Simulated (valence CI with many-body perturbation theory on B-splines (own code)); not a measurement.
**E1 transitions of Es18+**

Calculated by configuration interaction combined with many-body perturbation theory (CI+MBPT): three valence electrons over a frozen Dirac-Fock core [Xe] 4f14 5d10, radial functions for each j: 8 s, 8 p, 9 d, 9 f, 6 g, 3 h, 2 i, with the one-electron correlation potential Σ1, the two-electron term Σ2, the three-electron term Σ3, Breit, model QED; selected CI, second order for the rest (own B-spline code, finite nucleus).

No measured levels were compared; by estimate terms of the open shell hold to a few per cent of their energy, and close levels can change places; configurations with another count of f electrons can be misplaced by thousands of cm⁻¹. Core correlation moves these levels by up to 15000 cm⁻¹, and in measured spectra 5 to 20 % of such shifts remained as error; rates that hang on mixing are uncertain with them.

Lines 151 to 180 of 180 in falling wavelength, among levels below 56.866 eV, chosen from the strongest by gf and those to the six lowest levels. Wavelengths and rates use the calculated energies, so an error of 4000 cm⁻¹ moves a line at 39.47 nm by 1.6 % and its rate by three times that or more. Electric multipoles are in the length gauge, E1 and E2 with the static RPA response of the core. Weak lines are less certain than strong ones. Lines between different terms over intervals too small for the method are left out, as are lines whose strength nearly cancels. Where a level lies close to another of its J and parity, the split of strength between their lines is uncertain. The highest levels of a list are the least certain.

Levels are named by their leading jj configuration (3d3/2^4 stands for four electrons in 3d with j = 3/2), which in mixed levels can hold well under half, so a name can repeat and another be missing. Letters in brackets count levels of one name in rising energy.

| λ vac (nm) | Upper | Lower | A (s⁻¹) | S (a.u.) with core polarisation | S without |
| --- | --- | --- | --- | --- | --- |
| 39.47 | (5f7/2 6s 6p1/2) J=7/2 [b] | (5f7/2 6s^2) J=7/2 | 3.65e+09 | 8.87e-01 | 1.32e+00 |
| 39.42 | (5f7/2^2 6s) J=5/2 | (5f5/2 6s^2) J=5/2 | 1.22e+09 | 2.22e-01 | 3.31e-01 |
| 39.41 | (5f7/2 6s 6p1/2) J=7/2 [a] | (5f5/2 6s^2) J=5/2 | 2.12e+08 | 5.13e-02 | 7.62e-02 |
| 39.23 | (5f7/2^3) J=9/2 | (5f5/2 5f7/2 6s) J=11/2 [a] | 7.63e+08 | 2.27e-01 | 3.35e-01 |
| 39.17 | (5f5/2 5f7/2^2) J=9/2 [b] | (5f5/2^2 6s) J=7/2 | 5.79e+07 | 1.72e-02 | 2.52e-02 |
| 39.14 | (5f5/2 5f7/2^2) J=3/2 [b] | (5f5/2^2 6s) J=5/2 | 2.26e+09 | 2.67e-01 | 3.95e-01 |
| 39.14 | (5f5/2^2 6p1/2) J=5/2 | (5f5/2^2 6s) J=3/2 | 2.75e+09 | 4.88e-01 | 7.18e-01 |
| 39.11 | (5f5/2 5f7/2^2) J=7/2 [a] | (5f5/2^2 6s) J=7/2 | 1.19e+08 | 2.81e-02 | 4.15e-02 |
| 38.80 | (5f5/2 5f7/2^2) J=1/2 | (5f5/2^2 6s) J=3/2 | 2.99e+06 | 1.72e-04 | 2.60e-04 |
| 38.67 | (5f5/2^2 6p1/2) J=7/2 | (5f5/2^2 6s) J=9/2 | 4.73e+09 | 1.08e+00 | 1.59e+00 |
| 38.42 | (5f5/2 5f7/2^2) J=3/2 [b] | (5f5/2^2 6s) J=3/2 | 6.35e+08 | 7.12e-02 | 1.05e-01 |
| 38.29 | (5f5/2 5f7/2^2) J=11/2 [b] | (5f5/2^2 6s) J=9/2 | 3.74e+07 | 1.24e-02 | 1.82e-02 |
| 38.22 | (5f7/2^2 6s) J=3/2 | (5f5/2 6s^2) J=5/2 | 1.07e+08 | 1.18e-02 | 1.77e-02 |
| 38.13 | (5f5/2 5f7/2^2) J=9/2 [c] | (5f5/2^2 6s) J=9/2 | 6.14e+07 | 1.68e-02 | 2.48e-02 |
| 38.06 | (5f5/2 5f7/2^2) J=5/2 [a] | (5f5/2^2 6s) J=7/2 | 8.05e+06 | 1.32e-03 | 1.99e-03 |
| 37.95 | (6s 6p1/2^2) J=1/2 | (6s^2 6p1/2) J=1/2 | 5.34e+09 | 2.88e-01 | 4.32e-01 |
| 37.86 | (5f5/2 5f7/2^2) J=5/2 [b] | (5f5/2^2 6s) J=5/2 | 1.76e+08 | 2.83e-02 | 4.18e-02 |
| 37.84 | (5f5/2 5f7/2^2) J=7/2 [b] | (5f5/2^2 6s) J=9/2 | 1.17e+08 | 2.50e-02 | 3.69e-02 |
| 37.75 | (5f5/2^2 6p1/2) J=7/2 | (5f5/2^2 6s) J=7/2 | 2.55e+09 | 5.42e-01 | 7.99e-01 |
| 37.74 | (5f5/2^2 6p1/2) J=3/2 | (5f5/2^2 6s) J=5/2 | 3.10e+09 | 3.29e-01 | 4.84e-01 |
| 37.72 | (5f5/2^2 6p1/2) J=5/2 | (5f5/2^2 6s) J=7/2 | 1.60e+07 | 2.54e-03 | 3.80e-03 |
| 37.24 | (5f5/2 5f7/2^2) J=9/2 [c] | (5f5/2^2 6s) J=7/2 | 5.57e+07 | 1.42e-02 | 2.08e-02 |
| 37.19 | (5f5/2 5f7/2^2) J=5/2 [b] | (5f5/2^2 6s) J=3/2 | 2.53e+08 | 3.86e-02 | 5.66e-02 |
| 37.07 | (5f5/2^2 6p1/2) J=3/2 | (5f5/2^2 6s) J=3/2 | 7.81e+08 | 7.86e-02 | 1.16e-01 |
| 36.96 | (5f5/2 5f7/2^2) J=7/2 [b] | (5f5/2^2 6s) J=7/2 | 5.26e+07 | 1.05e-02 | 1.54e-02 |
| 36.76 | (5f7/2^3) J=9/2 | (5f5/2^2 6s) J=9/2 | 5.30e+07 | 1.30e-02 | 1.92e-02 |
| 36.45 | (5f7/2 6s 6p1/2) J=5/2 | (5f5/2 6s^2) J=5/2 | 2.88e+08 | 4.13e-02 | 6.19e-02 |
| 36.11 | (5f7/2 6s 6p1/2) J=7/2 [b] | (5f5/2 6s^2) J=5/2 | 2.45e+08 | 4.55e-02 | 6.74e-02 |
| 35.93 | (5f7/2^3) J=9/2 | (5f5/2^2 6s) J=7/2 | 1.14e+06 | 2.62e-04 | 3.76e-04 |
| 35.91 | (5f5/2 5f7/2^2) J=5/2 [b] | (5f5/2^2 6s) J=7/2 | 7.53e+06 | 1.03e-03 | 1.52e-03 |

Cost: the calculation behind this took 3.5 min of wall time on one thread of Arm Neoverse V1. The host was shared with other jobs, which can slow a run.
